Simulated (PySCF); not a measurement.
## Computed vibrations of [Dy(HCOO)]2+

[Dy(HCOO)]2+ (singlet in the valence; each metal's 4f electrons, 9 of them, lie in its core potential, out of spins and levels). PySCF 2.14.0, RKS BP86, Dy lcecp-1-SVP with ECP55, O def2-SVP, C def2-SVP, H def2-SVP; non-relativistic Hamiltonian with scalar-relativistic core potentials where named; density fitting; no spin-orbit coupling. Central differences of gradients.

```xyz
5

Dy    0.0000    0.0000   -0.4425
O     1.1004    0.0000    1.3862
O    -1.1004    0.0000    1.3862
C     0.0000    0.0000    2.0805
H     0.0000    0.0000    3.1975
```

Run from Python with OMP_NUM_THREADS=2. Where DIIS fails, smearing, a level shift and second-order steps follow.
It took 46 s on 2 threads of Arm Neoverse V1 (shared host).

(1) What are the harmonic wavenumbers and infrared intensities?

(2) Is this a minimum?

An lcecp potential fixes the number of 4f electrons, so in runs with it no electron can move into or out of that shell.

Answers

(1) Modes are labelled in C2v; negative numbers are unstable modes, those under 60 cm⁻¹ near the noise; a finer grid moves soft modes by up to 10 cm⁻¹.
```
cm⁻¹  km/mol  symmetry
 248    48.1        b1
 326     1.9        b2
 400    26.0        a1
 810    71.3        a1
1019     1.0        b1
1202   145.9        b2
1307   175.0        a1
1381    94.5        b2
3048    43.6        a1
```

(2) Yes. Ideal gas at 298.15 K and 1 bar: S = 309.5 J/(mol K), Cp = 59.7 J/(mol K), H − H(0 K) = 13.4 kJ/mol (rigid rotor, harmonic modes, spin degeneracy alone, that of the 4f electrons in the core included).
